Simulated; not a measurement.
Reactions of C₃H₇AlO₂, SMILES `C[CH]([AlH2])OC=O`.

Computed with an electronic-structure code on PBE0-D4/def2-TZVP structures; ΔE is electronic, products minus reactants. CBS: MP2 limit from def2 TZ/QZ plus the TZ coupled-cluster correction, frozen cores. This one scheme is used for every species. DFT in def2-TZVPP. For Br outer-core shells are correlated without core-valence functions, which leaves a few kJ/mol of doubt a bond. Scalar relativity is left out up to krypton. Each species was taken in one conformer, which may not be the lowest. Close contacts that the SMILES don't draw, and that count in the energies: O···Al 2.06 Å in `C[CH]([AlH2])OC=O`.

| reaction | PBE-D4 (eV) | r2SCAN-D4 (eV) | ωB97M-V (eV) | B2PLYP (eV) | CCSD(T)/CBS(def2) (eV) |
| --- | --- | --- | --- | --- | --- |
| `C[CH]([AlH2])OC=O` + `C1=C[SiH2]C1` → `[AlH2][C]1=C[SiH2]C1` + `CCOC=O` | -0.28 | -0.25 | -0.26 | -0.31 | -0.30 |
| `C[CH]([AlH2])OC=O` + `CCCS` → `CCC[S][AlH2]` + `CCOC=O` | -1.42 | -1.44 | -1.40 | -1.45 | -1.45 |
| `C[CH]([AlH2])OC=O` + `[SiH3]N[SiH3]` → `[AlH2][N]([SiH3])[SiH3]` + `CCOC=O` | -1.28 | -1.32 | -1.33 | -1.35 | -1.36 |
| `C[CH]([AlH2])OC=O` + HBr → `[AlH2][Br]` + `CCOC=O` | -1.88 | -1.96 | -1.96 | -2.01 | -1.99 |
| `C[CH]([AlH2])OC=O` + H–F → `C[CH](F)[AlH2]` + `O=CO` | 0.13 | 0.18 | 0.14 | 0.13 | 0.26 |

Largest T1 diagnostic: 0.016, for `O=CO`.

Wall-clock times of runs on species here (2 to 14 atoms): PBE-D4/def2-TZVPP single point (13 runs), 0.2 to 3.9 s each on 2 to 4 threads; CCSD(T)/def2-TZVPP single point (13 runs), 0.25 s to 15 min each on 2 to 4 threads, plus one NVIDIA H100 GPU for one of the runs. They ran on various AMD EPYC, Arm Neoverse and Intel Xeon processors (where recorded). Some hosts and some GPUs were shared with other jobs. The program was a development build.
